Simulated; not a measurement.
# Nudged elastic band run: FH3O2Si

Input file:

```yaml
crystal:
  periodic: [false, false, false]
  atoms:
    - { symbol: Si, position_ang: [0.225737, -0.119219, 0.460665] }
    - { symbol: H, position_ang: [-0.04006, 0.319362, 1.85453] }
    - { symbol: O, position_ang: [1.868385, -0.204057, 0.289269] }
    - { symbol: H, position_ang: [2.178666, -0.686849, -0.497011] }
    - { symbol: F, position_ang: [-0.438364, 0.998531, -0.535475] }
    - { symbol: O, position_ang: [-0.424448, -1.59357, 0.04107] }
    - { symbol: H, position_ang: [-1.348718, -1.576299, -0.262049] }
basis:
  gaussian: { orbitals: def2-SVP }
hamiltonian:
  xc: pbe
neb:
  order_check: false
  images: 5
  f_tol: 0.05
  max_iterations: 60
  final_atoms:
    - { symbol: Si, position_ang: [-0.70469003, 0.22967756, 0.26902209] }
    - { symbol: H, position_ang: [1.53446371, -0.18913457, 1.66796086] }
    - { symbol: O, position_ang: [1.42481401, 0.05823151, 0.72695032] }
    - { symbol: H, position_ang: [1.4149269, -0.80551629, 0.24118459] }
    - { symbol: F, position_ang: [-0.28812645, 1.17937959, -1.02125076] }
    - { symbol: O, position_ang: [-0.39874966, -1.31906114, -0.45885534] }
    - { symbol: H, position_ang: [-0.96144048, -2.01567765, -0.07401277] }
  initial_path:
    images:
      - { positions_ang: [[0.225737, -0.119219, 0.460665], [-0.04006, 0.319362, 1.85453], [1.868385, -0.204057, 0.289269], [2.178666, -0.686849, -0.497011], [-0.438364, 0.998531, -0.535475], [-0.424448, -1.59357, 0.04107], [-1.348718, -1.576299, -0.262049]] }
      - { positions_ang: [[0.14593563, -0.08195185, 0.30892189], [0.25132131, 0.21420863, 1.71386437], [1.84910399, -0.12056532, 0.34524699], [2.17145556, -0.75576747, -0.22167437], [-0.56082773, 1.08933011, -0.5260829], [-0.53699725, -1.52799631, -0.16165006], [-1.2987935, -1.6793588, -0.10762693]] }
      - { positions_ang: [[0.06613426, -0.04468469, 0.15717877], [0.54270263, 0.10905527, 1.57319875], [1.82982297, -0.03707365, 0.40122498], [2.16424512, -0.82468594, 0.05366226], [-0.68329147, 1.18012922, -0.51669079], [-0.64954651, -1.46242262, -0.36437011], [-1.248869, -1.78241859, 0.04679514]] }
      - { positions_ang: [[-0.01366711, -0.00741754, 0.00543566], [0.83408394, 0.0039019, 1.43253312], [1.81054196, 0.04641803, 0.45720297], [2.15703468, -0.8936044, 0.32899889], [-0.8057552, 1.27092833, -0.50729869], [-0.76209576, -1.39684893, -0.56709017], [-1.1989445, -1.88547839, 0.20121721]] }
      - { positions_ang: [[-0.24400808, 0.07161416, 0.0932978], [1.06754386, -0.06044359, 1.51100903], [1.68196597, 0.05035585, 0.54711876], [1.90966542, -0.8642417, 0.29972746], [-0.63321229, 1.24041208, -0.67861605], [-0.64098039, -1.37091967, -0.53101189], [-1.1197765, -1.92887814, 0.10947389]] }
      - { positions_ang: [[-0.47434905, 0.15064586, 0.18115995], [1.30100379, -0.12478908, 1.58948494], [1.55338999, 0.05429368, 0.63703454], [1.66229616, -0.834879, 0.27045602], [-0.46066937, 1.20989584, -0.8499334], [-0.51986502, -1.34499041, -0.49493361], [-1.04060849, -1.9722779, 0.01773056]] }
      - { positions_ang: [[-0.70469003, 0.22967756, 0.26902209], [1.53446371, -0.18913457, 1.66796086], [1.42481401, 0.05823151, 0.72695032], [1.4149269, -0.80551629, 0.24118459], [-0.28812645, 1.17937959, -1.02125076], [-0.39874966, -1.31906114, -0.45885534], [-0.96144048, -2.01567765, -0.07401277]] }
```

Launched with:

```bash
$ dft run input.yaml --threads 1 --pin off --max-ram 2048MiB --backend cpu --events-out ev --progress --plain --runs-dir out
```

Output, in part (warnings, iteration lines, the closing report on the highest movable image, with atoms numbered from 0):

```
NEB end point (image 0): max|allowed force component| = 1.085e-2 eV/Å (the criterion of neb.relax_end_points is 1.000e-2)
NEB end point (image 6): max|allowed force component| = 1.704e-2 eV/Å (the criterion of neb.relax_end_points is 1.000e-2)
NEB iter   1: max|band force component| = 1.898e1 eV/Å  barrier→ = 4.3735 eV  barrier← = 2.4569 eV  Δτ_max = 0.1989 Å  (179 SCF iters)
NEB iter   2: max|band force component| = 4.380e0 eV/Å  barrier→ = 3.2068 eV  barrier← = 1.2902 eV  Δτ_max = 0.2000 Å  (165 SCF iters)
NEB iter   3: max|band force component| = 2.121e0 eV/Å  barrier→ = 2.7452 eV  barrier← = 0.8285 eV  Δτ_max = 0.1575 Å  (152 SCF iters)
NEB iter   4: max|band force component| = 9.700e-1 eV/Å  barrier→ = 2.7319 eV  barrier← = 0.8153 eV  Δτ_max = 0.1414 Å  (151 SCF iters)
NEB iter   5: max|band force component| = 5.001e-1 eV/Å  barrier→ = 2.5857 eV  barrier← = 0.6691 eV  Δτ_max = 0.1975 Å  (143 SCF iters)
NEB iter   6: max|band force component| = 7.087e-1 eV/Å  barrier→ = 2.4652 eV  barrier← = 0.5485 eV  Δτ_max = 0.0993 Å  (154 SCF iters)
NEB iter   7: max|band force component| = 6.862e-1 eV/Å  barrier→ = 2.3947 eV  barrier← = 0.4780 eV  CI = image 4  Δτ_max = 0.1005 Å  (134 SCF iters)
NEB iter   8: max|band force component| = 7.795e-1 eV/Å  barrier→ = 2.3987 eV  barrier← = 0.4821 eV  CI = image 4  Δτ_max = 0.2000 Å  (137 SCF iters)
NEB iter   9: max|band force component| = 1.140e0 eV/Å  barrier→ = 2.4142 eV  barrier← = 0.4975 eV  CI = image 4  Δτ_max = 0.1998 Å  (142 SCF iters)
NEB iter  10: max|band force component| = 1.633e0 eV/Å  barrier→ = 2.5414 eV  barrier← = 0.6248 eV  CI = image 4  Δτ_max = 0.1961 Å  (144 SCF iters)
NEB iter  11: max|band force component| = 1.519e0 eV/Å  barrier→ = 2.8289 eV  barrier← = 0.9122 eV  CI = image 4  Δτ_max = 0.2000 Å  (152 SCF iters)
NEB iter  12: max|band force component| = 1.864e0 eV/Å  barrier→ = 3.1765 eV  barrier← = 1.2598 eV  CI = image 4  Δτ_max = 0.0982 Å  (153 SCF iters)
NEB iter  13: max|band force component| = 8.431e-1 eV/Å  barrier→ = 3.0257 eV  barrier← = 1.1090 eV  CI = image 4  Δτ_max = 0.1993 Å  (138 SCF iters)
NEB iter  14: max|band force component| = 5.708e-1 eV/Å  barrier→ = 2.9950 eV  barrier← = 1.0784 eV  CI = image 4  Δτ_max = 0.0954 Å  (150 SCF iters)
NEB iter  15: max|band force component| = 2.449e-1 eV/Å  barrier→ = 2.9712 eV  barrier← = 1.0545 eV  CI = image 4  Δτ_max = 0.0532 Å  (139 SCF iters)
NEB iter  16: max|band force component| = 1.394e-1 eV/Å  barrier→ = 2.9684 eV  barrier← = 1.0517 eV  CI = image 4  Δτ_max = 0.0241 Å  (140 SCF iters)
NEB iter  17: max|band force component| = 1.242e-1 eV/Å  barrier→ = 2.9675 eV  barrier← = 1.0508 eV  CI = image 4  Δτ_max = 0.0075 Å  (140 SCF iters)
NEB iter  18: max|band force component| = 2.791e-2 eV/Å  barrier→ = 2.9671 eV  barrier← = 1.0504 eV  CI = image 4  Δτ_max = 0.0000 Å  (272 SCF iters)
Total energy: -14719.55690557 eV, -540.9337390058 hartree
Atom 0 at    -0.226386     0.042717     0.400578 Å, force     0.015168     0.006384     0.010955 eV/Å
Atom 1 at     0.989469     0.140953     1.494256 Å, force    -0.001901    -0.004828    -0.014008 eV/Å
Atom 2 at     1.654536     0.017765     0.358066 Å, force    -0.027087     0.002511     0.001843 eV/Å
Atom 3 at     1.927654    -0.927011     0.290425 Å, force     0.001643     0.000142     0.004760 eV/Å
Atom 4 at    -0.568848     1.212732    -0.701651 Å, force     0.002022    -0.000507     0.002584 eV/Å
Atom 5 at    -0.461815    -1.446261    -0.353120 Å, force     0.024181    -0.012911    -0.019678 eV/Å
Atom 6 at    -1.293412    -1.902995    -0.137555 Å, force    -0.014026     0.009209     0.013544 eV/Å
Dipole moment:    -0.029088    -0.542211     0.270611 e Å
```

It converged. Neighbouring images differ by up to 1.5 eV, so the band resolves the path poorly. A vibrational analysis at the climbing image gives one clearly imaginary mode, 1263i cm⁻¹: a first-order saddle point. The orbitals stay closed-shell, which can raise the energy where a bond breaks towards radicals; this wasn't checked here.

Final band (atoms are numbered from 1 in the order of the input):

```json
{"image": "0", "path coordinate (Å)": "0.00", "energy (kJ/mol)": "0.0", "Si1–H2 (Å)": "1.49", "Si1–O3 (Å)": "1.65", "H2–O3 (Å)": "2.52"}
{"image": "1", "path coordinate (Å)": "0.56", "energy (kJ/mol)": "4.4", "Si1–H2 (Å)": "1.49", "Si1–O3 (Å)": "1.65", "H2–O3 (Å)": "2.58"}
{"image": "2", "path coordinate (Å)": "1.13", "energy (kJ/mol)": "22.5", "Si1–H2 (Å)": "1.49", "Si1–O3 (Å)": "1.66", "H2–O3 (Å)": "2.44"}
{"image": "3", "path coordinate (Å)": "1.69", "energy (kJ/mol)": "143.9", "Si1–H2 (Å)": "1.50", "Si1–O3 (Å)": "1.69", "H2–O3 (Å)": "1.91"}
{"image": "4", "path coordinate (Å)": "2.26", "energy (kJ/mol)": "286.3", "Si1–H2 (Å)": "1.64", "Si1–O3 (Å)": "1.88", "H2–O3 (Å)": "1.32"}
{"image": "5", "path coordinate (Å)": "2.92", "energy (kJ/mol)": "199.0", "Si1–H2 (Å)": "2.29", "Si1–O3 (Å)": "2.13", "H2–O3 (Å)": "0.98"}
{"image": "6", "path coordinate (Å)": "3.58", "energy (kJ/mol)": "184.9", "Si1–H2 (Å)": "2.67", "Si1–O3 (Å)": "2.18", "H2–O3 (Å)": "0.98"}
```

Run time: 2.7 min on 1 thread of Arm Neoverse V1, with other jobs on the host, peak memory 0.12 GiB.
